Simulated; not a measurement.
Input (PBE0/STO-3G):

Input:
```yaml
crystal:
  periodic: [false, false, false]
  atoms:
    - {symbol: C, position_ang: [1.89544576, -0.71084597, -0.76156033]}
    - {symbol: C, position_ang: [1.19551772, 0.65636782, -0.61573374]}
    - {symbol: C, position_ang: [-0.03363174, 0.62442671, 0.23195955]}
    - {symbol: C, position_ang: [0.11314075, 0.55209630, 1.71400645]}
    - {symbol: C, position_ang: [-1.37058373, 0.34430894, -0.37346568]}
    - {symbol: C, position_ang: [-1.83376190, -1.11993413, -0.23473310]}
    - {symbol: H, position_ang: [2.17427819, -1.11302371, 0.21408419]}
    - {symbol: H, position_ang: [2.80445185, -0.62047251, -1.36051361]}
    - {symbol: H, position_ang: [1.24194456, -1.43663787, -1.24804494]}
    - {symbol: H, position_ang: [1.91692186, 1.36172873, -0.18708954]}
    - {symbol: H, position_ang: [0.94674874, 1.02866343, -1.61420053]}
    - {symbol: H, position_ang: [0.95713903, 1.15352260, 2.06298984]}
    - {symbol: H, position_ang: [0.29509526, -0.47332882, 2.07141319]}
    - {symbol: H, position_ang: [-0.78916006, 0.90002156, 2.22452659]}
    - {symbol: H, position_ang: [-1.35975169, 0.61255806, -1.43365822]}
    - {symbol: H, position_ang: [-2.12725957, 0.98073184, 0.10301448]}
    - {symbol: H, position_ang: [-1.14595524, -1.79996674, -0.73966704]}
    - {symbol: H, position_ang: [-1.88512894, -1.41595303, 0.81451501]}
    - {symbol: H, position_ang: [-2.82608513, -1.25636162, -0.67020851]}
basis:
  gaussian:
    orbitals: STO-3G
hamiltonian:
  xc: {name: PBE0}
magnetization: {spin_polarized: true, initial_magnetization: 1}
```

Output:

```
Functional definition: PBE0
integrals: 0.02 GiB planned
608 factors; integrals over basis functions are off by at most 3.7e-5 eV
0.10 GiB of the device are held for the grids
0.11 GiB of device memory are held for the factors and their scratch space
mean field: 0.19 GiB planned
mean field evaluation 1: about -6349.2564 eV, gradient 4.8e0 eV
mean field evaluation 2: about -6349.4913 eV, gradient 2.0e0 eV
mean field evaluation 4: about -6349.5185 eV, gradient 1.2e-1 eV
mean field evaluation 8: about -6349.4598 eV, gradient 3.1e-3 eV
mean field -6349.45982881 eV, -233.3383448904 hartree, gradient 7.5e-5 eV, S^2 0.754699; 0 other end points of the search recorded, 0 dependent functions left out
reference -6349.45985075 eV, -233.3383456966 hartree; 25, 24 occupied and 18, 19 virtual orbitals, 608 factors
Total energy: -6349.45985075 eV, -233.3383456966 hartree
```

It need not be the lowest isomer of its formula.
